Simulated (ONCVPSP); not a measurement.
# Building the ONCV potential for Ac (Z = 89) (PBEsol, scalar-relativistic).

Ac (Z = 89), optimised norm-conserving Vanderbilt (ONCV), made with ONCVPSP 4.0.1 (PBEsol, scalar-relativistic). Core [Xe] 4f14 5d10, reference 6s2 6p6 (charge +3). Waves: 6s: rc 3.34 bohr, ncon 3, nbas 7, qcut 3.5 1/bohr, 2 projectors, debl 0.7 Ha; 6p: rc 2.90 bohr, ncon 4, nbas 8, qcut 4.2 1/bohr, 1 projector; d scattering state at 0.09 Ha: rc 2.52 bohr, ncon 3, nbas 8, qcut 4.1 1/bohr, 1 projector; f scattering state at 0.17 Ha: rc 2.96 bohr, ncon 4, nbas 8, qcut 5 1/bohr, 3 projectors, debl 0.6 Ha. Local part: polynomial inside 2.34 bohr (lpopt 5, dvloc0 -1 Ha). Core correction: polynomial model core, fcfact 0.6.

In the s channel the program set the typed energies aside and used -2.288, 0.050 Ha. In the d channel the program set the typed energies aside and used 0.050 Ha. In the f channel the program set the typed energies aside and used -0.771, 0.250, 0.850 Ha.

Poles of the logarithmic derivatives, all-electron (AE) and pseudo (PS). s: poles at -2.3, 0.1, 3.3 (AE) and -2.3, 0.1, 1.0, 3.6 (PS) Ha. p: poles at -1.3, 1.8 (AE) and -1.3, 0.4, 3.2 (PS) Ha. d: poles at 0.4 (AE) and 0.4, 2.7 (PS) Ha. f: poles at -0.7, 1.4, 4.8 (AE) and -0.7, 1.4, 4.5 (PS) Ha. Test radii: s 3.39, p 2.94, d 2.56, f 3.01 bohr.

* Cutoffs needed: 4.0 Ha and 6.7 Ha (the cutoffs (Ha) at which the residual kinetic energy of the hardest occupied pseudo-wave falls to 1 and 0.1 mHa per electron) The cutoffs count occupied waves only; projector 3 of the f channel, the hardest unoccupied one, needs 15 Ha at the loose tolerance.
* Ghost test: no bound ghost flagged; GHOST(+) flagged for s at 24.0 eV
* Configuration tests: 1 of 4 tests not solved or not reliable
* rms error of d²Exc/dni dnj: 11.56 mHa without and 3.58 mHa with the model core

The ONCVPSP run behind this took 5.5 s (wall time) on one thread (processor not recorded).
